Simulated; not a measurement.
C₂H₈CuP⁺, that is Cu(PMe2H)H with one electron fewer. Total charge 1; doublet. Geometry PBE-D4/def2-SVP, that of the neutral singlet; atoms count from 1.

Cartesian coordinates in Å:
```
Cu 0.650 -2.208 0.798
P -0.138 -0.458 -0.282
C -1.354 0.584 0.643
C 1.118 0.765 -0.869
H -0.868 -0.677 -1.501
H -2.231 -0.036 0.916
H -1.691 1.460 0.053
H -0.879 0.934 1.581
H 1.699 1.122 0.005
H 1.820 0.261 -1.561
H 0.653 1.632 -1.380
H 1.223 -3.378 1.596
```

Q: Estimate the Mulliken populations from the PBE0/def2-TZVP orbitals of the program.

A: 
| atom | charge (e) | spin (α − β) | d electrons |
| --- | --- | --- | --- |
| Cu1 | 0.06 | 0.73 | 9.67 |
| P2 | 0.28 | -0.04 | – |
| C3 | -0.43 | 0.00 | – |
| C4 | -0.43 | 0.00 | – |
| H5 | 0.14 | 0.00 | – |
| H6 | 0.19 | 0.00 | – |
| H7 | 0.19 | 0.00 | – |
| H8 | 0.18 | 0.00 | – |
| H9 | 0.18 | 0.00 | – |
| H10 | 0.19 | 0.00 | – |
| H11 | 0.19 | 0.00 | – |
| H12 | 0.28 | 0.32 | – |
Mulliken values depend strongly on the basis.

Q: Where does the spin sit?

A: Summed by element: Cu 0.73, P -0.04, C 0.00, H 0.31, of 1 unpaired in all. Largest on single atoms: Cu1 0.73, H12 0.32, P2 -0.04.

Q: And the Mayer bond orders between heavy atoms (over 0.3)?

A: Cu1–P2 0.81 (2.20 Å); P2–C3 1.04 (1.85 Å); P2–C4 1.04 (1.85 Å).
